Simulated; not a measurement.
Values are calculated unless marked as measured or tabulated.
Removal energies from the rutherfordium ion Rf6+, [Hg] 5f14 6p4, by Delta-SCF beside the eigenvalue of the level emptied. Level of theory: non-relativistic Kohn-Sham, PBE, spin-polarised, spherical densities, point nucleus (a radial shooting solver on a logarithmic mesh with Libxc functionals). Open shells are filled with parallel spins first.

6p: final configuration [Hg] 5f14 6p3; Delta-SCF (eV) 101.23; -eigenvalue (eV) 94.092
5f: final configuration [Hg] 5f13 6p4; Delta-SCF (eV) 109.56; -eigenvalue (eV) 99.054
6s: final configuration [Xe] 4f14 5d10 5f14 6s1 6p4; Delta-SCF (eV) 122.06; -eigenvalue (eV) 114.40
5d: final configuration [Xe] 4f14 5d9 5f14 6s2 6p4; Delta-SCF (eV) 256.24; -eigenvalue (eV) 244.41

Time and hardware: 5 timed runs behind this needed 0.23 to 0.27 s of wall time each (median 0.23 s), on one thread (processor not recorded).
